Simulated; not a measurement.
The table gives one normalised radial function P(r) = r R(r) of Md92+ in [He] 2s2 2p4 7p1 (r in bohr). All-electron calculation, scalar-relativistic Kohn-Sham, PBE, spin-polarised, spherical densities, point nucleus; open shells are filled with parallel spins first (spin-orbit coupling, left out, can overturn this in heavy ions). Program: a radial shooting solver on a logarithmic mesh with Libxc functionals.

| r | P |
|---|---|
| 0.001106 | 1.6816 |
| 0.00165 | 2.0478 |
| 0.002461 | 2.3970 |
| 0.003672 | 2.6297 |
| 0.005477 | 2.5741 |
| 0.008171 | 1.9885 |
| 0.01219 | 0.6441 |
| 0.01819 | -1.4370 |
| 0.02713 | -3.6311 |
| 0.0408 | -4.6840 |
| 0.06086 | -3.6760 |
| 0.0908 | -1.6099 |
| 0.1355 | -0.3142 |
| 0.2021 | -0.0189 |
| 0.3015 | -0.0002 |
| 0.4497 | 0.0000 |
| 0.6709 | 0.0000 |
| 1.001 | 0.0000 |
| 1.493 | 0.0000 |
| 2.228 | 0.0000 |

Which n and l does it have? It may be an empty orbital.

Answer. n = 2, l = 0: the number of nodes gives n - l - 1 = 1, the rise at small r (about r^(l+1), flatter next to the nucleus through relativity) gives l, and the extent must fit the shell. The curve is that of 2s down; the table hardly tells the two spins apart. 2s down: eigenvalue -38967 eV, 1 radial node at r = 0.0140 bohr, <r> = 0.0485 bohr, 90 % of the charge inside 0.0760 bohr.

The calculation behind this needed 0.11 s on one thread (processor not recorded).
